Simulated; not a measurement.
All-electron atom: No4+ in [Rn] 5f12. Method: Dirac Kohn-Sham, PBE, spin-unpolarised, spherical densities, point nucleus; open shells fill j = l - 1/2 first; computed with a radial shooting solver on a logarithmic mesh with Libxc functionals.

Radial electron density D(r) = 4 pi r^2 rho(r):

```
   r/bohr * D(r) (the largest magnitude, 201, reaches the edge; | marks zero)
 0.001576 |                  *
 0.002119 |                        *
 0.002827 |                               *
   0.0038 |                                      *
 0.005069 |                                           *
 0.006815 |                                              *
  0.00909 |                                            *
  0.01222 |                                         *
   0.0163 |                                       *
  0.02191 |                                            *
  0.02923 |                                                    *
   0.0393 |                                                      *
  0.05241 |                                               *
  0.07047 |                                             *
  0.09398 |                                                     *
   0.1264 |                                                *
   0.1685 |                                    *
   0.2266 |                                        *
   0.3022 |                                  *
   0.4063 |                 *
   0.5419 |              *
   0.7286 |            *
   0.9718 |       *
    1.307 |   *
    1.743 | *
    2.343 *
    3.125 *
    4.201 *
```

D(r) has 4 maxima, at r = 0.00709, 0.0360, 0.102, 0.245 bohr, and minima at 0.0155, 0.0630, 0.178 bohr, inside which lie 2.15, 10.70, 30.33 electrons.

The run behind this took 0.31 s of wall time on one thread (processor not recorded).
